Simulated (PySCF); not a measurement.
Al(Cl)2(Me)(NH3) (CH₆AlCl₂N), SMILES N.[Cl][Al]([CH3])[Cl] (of its parts, which are bonded in the computed structure), neutral, multiplicity 1. Atoms are numbered in the order given.

```xyz
11

Al     0.1333    -0.3042     0.0000
Cl     0.2914     0.8571     1.7979
Cl     0.2914     0.8571    -1.7979
C      0.8771    -2.1025     0.0000
H      1.9789    -2.0649     0.0000
H      0.5789    -2.6773    -0.8929
H      0.5789    -2.6773     0.8929
N     -1.8960    -0.5122     0.0000
H     -2.2720    -0.0439    -0.8273
H     -2.2720    -0.0439     0.8273
H     -2.2244    -1.4788     0.0000
```

Geometry optimised at PBE0-D3(BJ)/def2-SVP. The structure was generated by enumeration; whether it is a known compound was not checked.

All values below come from TDDFT-PBE0/def2-SVPD in PySCF 2.14.0.

Vertical excitations. Isolated molecule, no solvent. State labels are in the subgroup Cs.

```csv
state,symmetry,energy (eV),λ (nm),f,main pairs
S1,A',6.39,194,0.065,HOMO→LUMO 99 %
S2,A",6.74,184,0.014,HOMO−1→LUMO 99 %
S3,A",7.01,177,0.000,HOMO−2→LUMO 98 %
S4,A',7.21,172,0.102,HOMO−3→LUMO 98 %
S5,A',7.57,164,0.012,HOMO−4→LUMO 92 %
S6,A',7.63,163,0.121,HOMO→LUMO+1 92 %
S7,A",7.93,156,0.022,HOMO−1→LUMO+1 90 %
S8,A',8.16,152,0.002,HOMO→LUMO+2 88 %
S9,A",8.20,151,0.020,"HOMO−5→LUMO 65 %, HOMO−2→LUMO+1 23 %"
S10,A",8.26,150,0.039,"HOMO−2→LUMO+1 55 %, HOMO−5→LUMO 29 %"
T1,A',6.25,198,0,HOMO→LUMO 97 %
T2,A",6.68,186,0,HOMO−1→LUMO 97 %
T3,A",6.91,179,0,HOMO−2→LUMO 96 %
T4,A',7.03,176,0,HOMO−3→LUMO 95 %
```
Triplets are in the Tamm–Dancoff approximation, which puts them higher than full response would, so one can lie above its singlet here.
